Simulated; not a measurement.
The numbers below are computed, except where a source is named.
Hf3+, 69 electrons, occupied as [Xe] 4f14 5d1 (the NIST ground configuration).

Level of theory: scalar-relativistic Kohn-Sham, PBEsol, spin-polarised, spherical densities, finite nucleus; open shells are filled with parallel spins first (spin-orbit coupling, left out, can overturn this in heavy ions); Fermi nuclear charge, rms radius 5.347 fm (a radial shooting solver on a logarithmic mesh with Libxc functionals).

Energy parts (eV):
total: -410075.65
kinetic: 449129.58
electron-nucleus: -1009764.76
Hartree: 158785.64
exchange-correlation: -8226.10

Orbitals (lengths in bohr, moments of r in powers of bohr; <r^-3> diverges for s and p1/2; r(90%) holds 90 % of the orbital's charge):
orbital  occ.  eigenvalue (eV)  <r^-3>  r(90%)
1s up       1        -65268.17       -  0.0345
1s down     1        -65268.18       -  0.0345
2s up       1        -11185.85       -   0.125
2s down     1        -11185.81       -   0.125
2p up       3        -9828.786   17770   0.117
2p down     3        -9828.755   17770   0.117
3s up       1        -2569.574       -   0.306
3s down     1        -2569.569       -   0.306
3p up       3        -2163.987    3920   0.312
3p down     3        -2163.981    3920   0.312
3d up       5        -1683.050   509.8   0.294
3d down     5        -1683.029   509.8   0.294
4s up       1        -539.1715       -   0.673
4s down     1        -539.1485       -   0.673
4p up       3        -406.0579   899.9   0.724
4p down     3        -406.0366   899.9   0.724
4d up       5        -233.8825   99.22   0.804
4d down     5        -233.8536   99.23   0.804
4f up       7         -44.2358   15.56    1.14
4f down     7         -44.1235   15.62    1.14
5s up       1         -94.4975       -    1.63
5s down     1         -94.0474       -    1.62
5p up       3         -62.8557   121.4    1.94
5p down     3         -62.2110   122.9    1.93
5d up       1         -27.5232   6.619    2.93
5d down     0         -26.5917   6.728    2.93
6s up       0         -26.1126       -    3.94
6s down     0         -25.1951       -    3.93
6p up       0         -19.3436   19.22    4.77

The highest occupied level is 5d up at -27.523 eV. Spin moment in Bohr magnetons: 1. The density falls to 0.001 e/bohr^3 at r = 3.27 bohr. Summed over all electrons, <r^2> = 33.59 bohr^2, which gives a Langevin (diamagnetic) susceptibility term of -26.6 x 10^-6 cm^3/mol.

Cost: the run behind this needed 0.4 s on one thread of Arm Neoverse N1. The host was shared with other jobs, which can slow a run.
